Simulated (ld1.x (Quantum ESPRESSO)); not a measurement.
# Plane-wave convergence, RRKJ potential for aluminium (Al)

```json
{
  "Element": "aluminium",
  "Generator": "ld1.x (Quantum ESPRESSO) 7.5",
  "Type": "norm-conserving RRKJ (Kleinman–Bylander form)",
  "Functional": "LDA (PZ)",
  "Relativity": "scalar-relativistic",
  "Frozen core": "[Ne]",
  "Valence charge": "3",
  "Reference configuration": "3s1.75 3p1.25",
  "Partial waves": "3p (bound): rc 1.70 bohr; 3s (bound): rc 1.80 bohr",
  "Local potential": "the s channel",
  "Core correction": "none",
  "rho0": "0.005"
}
```

The pseudo-atom Hamiltonian at the reference potential is diagonalised in spherical Bessel functions j_l(qr) that vanish at 20 bohr, with q² up to the cutoff. All-electron valence levels (Ry): 3p -0.2172, 3s -0.5923.

Task: How do the lowest levels (Ry) of each channel move with the cutoff, and are there ghosts?

Result:

| cutoff (Ry) | p #1 | p #2 | s #1 | d #1 | f #1 | Σ f·Δε (mRy) |
| --- | --- | --- | --- | --- | --- | --- |
| 8 | -0.2126 | 0.0256 | -0.5830 | 0.0460 | 0.1037 | 21.9 |
| 12 | -0.2127 | 0.0256 | -0.5901 | 0.0460 | 0.1037 | 9.4 |
| 18 | -0.2130 | 0.0256 | -0.5905 | 0.0460 | 0.1037 | 8.4 |
| 25 | -0.2149 | 0.0253 | -0.5915 | 0.0460 | 0.1037 | 4.2 |
| 35 | -0.2169 | 0.0250 | -0.5922 | 0.0460 | 0.1037 | 0.5 |
| 45 | -0.2172 | 0.0250 | -0.5922 | 0.0460 | 0.1037 | 0.1 |
| 400 | -0.2172 | 0.0250 | -0.5923 | 0.0460 | 0.1037 | 0.0 |

Result: no extra level below or beside the all-electron valence levels (p, s, d, f tested); 10 mRy is reached at 12 Ry and 1 mRy at 35 Ry.

The run behind this took 1.2 s of wall time on one thread (processor not recorded).
